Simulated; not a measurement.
Results of a calculation; reference values are marked as such.
Problem. Neutral tennessine, 117 electrons, occupied as [Rn] 5f14 6d10 7s2 7p5 (a chosen configuration; the ground configuration is not known). Level of theory: Dirac Kohn-Sham, Wu-Cohen GGA, spin-unpolarised, spherical densities, finite nucleus; open shells are shared between the two j in proportion to 2j + 1; Fermi nuclear charge, rms radius 6.13 fm (estimated from 0.836 A^(1/3) + 0.57 fm) (a radial shooting solver on a logarithmic mesh with Libxc functionals).

Spin-orbit splittings of the eigenvalues, e(l+1/2) - e(l-1/2), with zeta = 2 splitting/(2l+1) and mean radii in bohr:

shell  occ.  splitting (eV)  zeta (eV)  <r> j=l-1/2  <r> j=l+1/2
2p        6           14030       9351      0.02801      0.04237
3p        6            3418       2279      0.09029       0.1159
3d       10           547.8      219.1      0.09851       0.1053
4p        6           988.5      659.0       0.2060       0.2522
4d       10           151.0      60.41       0.2431       0.2549
4f       14           45.08      12.88       0.2337       0.2392
5p        6           292.6      195.0       0.4190       0.5071
5d       10           39.93      15.97       0.5307       0.5556
5f       14           9.149      2.614       0.6200       0.6344
6p        6           68.40      45.60       0.8672        1.081
6d       10           6.252      2.501        1.309        1.396
7p        5               ?          ?        2.208        3.129

Estimate the 7p splitting.

Solution. 7.724 eV (zeta = 5.149 eV).

Run time: the calculation behind this took 0.28 s of wall time on one thread (processor not recorded).
